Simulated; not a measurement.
Molecule: ReO (charge 0, sextet). SMILES: [Re]=[O]

Atoms: Re1, O2. Bonds: Re1-O2.

Optimised bond lengths (Å) and angles (degrees) at several levels: HF/def2-TZVP with the program; SVWN5/def2-TZVP with the program; PBE/def2-TZVP with the program.

```
coordinate  HF/def2-TZVP  SVWN5/def2-TZVP  PBE/def2-TZVP
----------  ------------  ---------------  -------------
Re1-O2             1.732            1.731          1.748
```
